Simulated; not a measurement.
Reactions of C4H12Si (`CC(C)(C)[SiH3]`).

Isolated molecules relaxed with PBE0-D4/def2-TZVP; ΔE leaves out vibrations. CCSD(T)/CBS adds triple-zeta CCSD(T) − MP2 to the extrapolated MP2 energy (def2 sets, frozen cores). This one scheme is used for every species. No spin–orbit coupling; open shells (•) take unrestricted orbitals. Each species was taken in one conformer, which may not be the lowest. Close contacts that the SMILES don't draw, and that count in the energies: Al···Cl 2.46 Å in `Cl[CH2][AlH][Cl]`.

| reaction | MP2/CBS(def2) (kcal/mol) | CCSD(T)/CBS(def2) (kcal/mol) |
| --- | --- | --- |
| `CC(C)(C)[SiH3]` + `Cl[CH2][AlH][Cl]` → `[SiH3][CH2][AlH][Cl]` + `CC(C)(C)Cl` | -13.4 | -12.8 |
| `CC(C)(C)[SiH3]` + `CBN` → `CBN[SiH3]` + `CC(C)C` | -12.2 | -12.5 |
| `CC(C)(C)[SiH3]` + `CC(C)C=O` → `CC(C)C(=O)C(C)(C)C` + SiH₄ | -1.8 | -1.9 |
| `CC(C)(C)[SiH3]` + `BN[SiH2]C` → `BN([SiH3])[SiH2]C` + `CC(C)C` | -13.7 | -13.8 |
| `CC(C)(C)[SiH3]` → `C[C](C)C`• + `[SiH3]`• | 88.8 | 84.0 |
| `CC(C)(C)[SiH3]` + `OC1([SiH3])[SiH2]S1` → `[SiH3]C1([SiH3])[SiH2]S1` + `CC(C)(C)O` | -19.2 | -18.5 |

Largest T1 diagnostic: 0.015, for `[SiH3]`•.

Wall-clock times of runs on species here: PBE0-D4/def2-TZVP vibrational analysis (12 runs), 9 s to 5.2 min each. They ran on 2 to 4 threads of various AMD EPYC, Arm Neoverse and Intel Xeon processors (where recorded), plus one NVIDIA H100 GPU for one of the runs. Some shared hosts and GPUs; development build.
